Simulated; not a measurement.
Species: the thallium ion Tl34+. Configuration: [Ar] 3d10 4s2 4p5 4d10 4f1 5d1 (not the ground configuration). Method: Dirac Kohn-Sham, PBEsol, spin-unpolarised, spherical densities, finite nucleus; open shells fill j = l - 1/2 first; Fermi nuclear charge, rms radius 5.4759 fm; computed with a radial shooting solver on a logarithmic mesh with Libxc functionals.

X-ray form factor f0, the Fourier transform of the density (f0(0) = 47):

sin(theta)/lambda (1/angstrom)  f0 (electrons)
0.05                                    46.922
0.1                                     46.690
0.15                                    46.308
0.2                                     45.783
0.25                                    45.126
0.3                                     44.347
0.4                                     42.480
0.5                                     40.299
0.6                                     37.923
0.8                                     33.007
1                                       28.391
1.25                                    23.568
1.5                                     19.954
2                                       15.527

Run time: the run behind this took 0.2 s (wall time) on one thread (processor not recorded).
